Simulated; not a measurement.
Program: an electronic-structure code.

input.yaml

```yaml
crystal:
  periodic: [false, false, false]
  atoms:
    - { symbol: B, position_ang: [-0.012309, -1.157229, -0.151768] }
    - { symbol: O, position_ang: [0.189885, -1.032631, 1.159964] }
    - { symbol: H, position_ang: [0.045354, -0.140063, 1.504886] }
    - { symbol: H, position_ang: [0.134325, -2.222725, -0.68243] }
    - { symbol: Cl, position_ang: [-0.516374, 0.229501, -1.138132] }
    - { symbol: Si, position_ang: [-0.560794, 3.006804, 1.315741] }
    - { symbol: H, position_ang: [-1.916489, 2.902647, 0.707108] }
    - { symbol: H, position_ang: [-0.540407, 4.099629, 2.331716] }
    - { symbol: H, position_ang: [0.471139, 3.262513, 0.272568] }
    - { symbol: H, position_ang: [-0.24023, 1.722053, 2.018148] }
basis:
  gaussian: { orbitals: def2-SVP }
hamiltonian:
  xc: pbe0
neb:
  order_check: false
  images: 0
  f_tol: 0.03
  max_iterations: 8
  climbing: false
  final_atoms:
    - { symbol: B, position_ang: [0.09508704, 0.52667544, 0.30617469] }
    - { symbol: O, position_ang: [-0.44895238, -0.28100993, 1.63654127] }
    - { symbol: H, position_ang: [-0.46966072, -1.22624667, 1.40990382] }
    - { symbol: H, position_ang: [1.22939306, 0.11726406, 0.19158328] }
    - { symbol: Cl, position_ang: [-1.01755999, -0.08372765, -1.04094156] }
    - { symbol: Si, position_ang: [-0.16301663, 2.50484136, 0.68364033] }
    - { symbol: H, position_ang: [-1.57356776, 2.7579811, 1.15400112] }
    - { symbol: H, position_ang: [0.73456179, 3.05390395, 1.75431278] }
    - { symbol: H, position_ang: [0.04144323, 3.32716315, -0.54926533] }
    - { symbol: H, position_ang: [-1.37362764, -0.02634581, 1.79185059] }
  initial_path:
    images:
      - { positions_ang: [[-0.012309, -1.157229, -0.151768], [0.189885, -1.032631, 1.159964], [0.045354, -0.140063, 1.504886], [0.134325, -2.222725, -0.68243], [-0.516374, 0.229501, -1.138132], [-0.560794, 3.006804, 1.315741], [-1.916489, 2.902647, 0.707108], [-0.540407, 4.099629, 2.331716], [0.471139, 3.262513, 0.272568], [-0.24023, 1.722053, 2.018148]] }
      - { positions_ang: [[-0.0163136, -0.71127828, -0.06851986], [0.11851304, -0.59667568, 1.42126107], [-0.33020266, -0.1627, 1.77601362], [0.47921141, -1.36764741, -0.63221035], [-0.97007396, 0.10533566, -1.01960814], [-0.4460072, 2.64943764, 1.04933762], [-1.80309006, 2.76091403, 0.56080457], [-0.33672491, 3.36220446, 2.23197433], [0.55437784, 3.13211341, 0.12795538], [-0.19558991, 1.49879517, 1.89079275]] }
      - { positions_ang: [[-0.0203182, -0.26532756, 0.01472828], [0.04714108, -0.16072036, 1.68255815], [-0.70575932, -0.18533701, 2.04714123], [0.82409782, -0.51256982, -0.5819907], [-1.42377391, -0.01882968, -0.90108429], [-0.3312204, 2.29207127, 0.78293424], [-1.68969113, 2.61918107, 0.41450115], [-0.13304282, 2.62477992, 2.13223266], [0.63761668, 3.00171382, -0.01665723], [-0.15094982, 1.27553735, 1.7634375]] }
      - { positions_ang: [[0.00116101, 0.07145333, 0.10631682], [-0.0806264, -0.01039615, 1.7778736], [-0.80876226, -0.40257374, 2.0281448], [1.04311143, -0.044572, -0.40718804], [-1.52401111, -0.08147541, -0.8816462], [-0.25166492, 2.19167874, 0.65651411], [-1.62110688, 2.59024789, 0.50387977], [0.12195094, 2.41563491, 2.01675202], [0.55167753, 3.01464385, -0.1810239], [-0.37762934, 0.92585759, 1.71817802]] }
      - { positions_ang: [[0.04812403, 0.29906438, 0.20624575], [-0.26478939, -0.14570304, 1.70720744], [-0.63921149, -0.81441021, 1.71902431], [1.13625224, 0.03634603, -0.10780238], [-1.27078555, -0.08260153, -0.96129388], [-0.20734078, 2.34826005, 0.67007722], [-1.59733732, 2.6741145, 0.82894045], [0.42825636, 2.73476943, 1.8855324], [0.29656038, 3.1709035, -0.36514461], [-0.87562849, 0.44975589, 1.75501431]] }
      - { positions_ang: [[0.09508704, 0.52667544, 0.30617469], [-0.44895238, -0.28100993, 1.63654127], [-0.46966072, -1.22624667, 1.40990382], [1.22939306, 0.11726406, 0.19158328], [-1.01755999, -0.08372765, -1.04094156], [-0.16301663, 2.50484136, 0.68364033], [-1.57356776, 2.7579811, 1.15400112], [0.73456179, 3.05390395, 1.75431278], [0.04144323, 3.32716315, -0.54926533], [-1.37362764, -0.02634581, 1.79185059]] }
```

Run as:

```bash
$ dft run input.yaml --threads 2 --pin off --max-ram 3072MiB --backend cpu --events-out ev --progress --plain --runs-dir out
```

Problem. What does the program answer?

Solution. The program refused the input.

```
Error: 2 input errors — fix all and re-run
  1. invalid value for `neb.images`: must be ≥ 1; got 0
  2. invalid value for `neb.initial_path`: its number of entries is 6 where neb.images is 0 — a listed band holds both endpoints and every movable image in path order, neb.images + 2 = 2 entries, and is never re-spaced: set neb.images to 4, or list 2 entries
```

The PBE0/def2-SVP path search behind this (10 atoms in its input) lasted 0.02 s of wall time on 2 threads of Intel Xeon 6975P-C (Granite Rapids). The host was shared, so the time is rough. The program was a development build.
